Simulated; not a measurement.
Coulomb parameter of the 6d shell of the hassium ion Hs2+ in the model configuration [Rn] 5f14 6d5 7s1, as a second difference U = [E(n + 0.25) + E(n - 0.25) - 2 E(n)] / (0.25)^2 with all orbitals relaxed. "Bare": the charge of the atom changes with n. "Screened": the 7s shell takes up the change at fixed total charge, which measures U(6d,6d) + U(7s,7s) - 2 U(6d,7s). All-electron calculation, scalar-relativistic Kohn-Sham, BLYP, spin-unpolarised, spherical densities, finite nucleus; Fermi nuclear charge, rms radius 5.97 fm (estimated from 0.836 A^(1/3) + 0.57 fm). Program: a radial shooting solver on a logarithmic mesh with Libxc functionals.

| case | configuration | E - E(n) (eV) |
|---|---|---|
| start | [Rn] 5f14 6d5 7s1 | 0.000 |
| bare +0.25 | [Rn] 5f14 6d5.25 7s1 | -5.398 |
| bare -0.25 | [Rn] 5f14 6d4.75 7s1 | 6.056 |
| screened +0.25 | [Rn] 5f14 6d5.25 7s0.75 | 0.233 |
| screened -0.25 | [Rn] 5f14 6d4.75 7s1.25 | -0.203 |

U(bare) = 10.528 eV, U(screened by 7s) = 0.480 eV, against the Slater integral F0(6d,6d) = 12.981 eV with frozen orbitals.

Timing: 5 timed runs behind this took 0.18 to 0.23 s of wall time each (median 0.22 s), on one thread (processor not recorded).
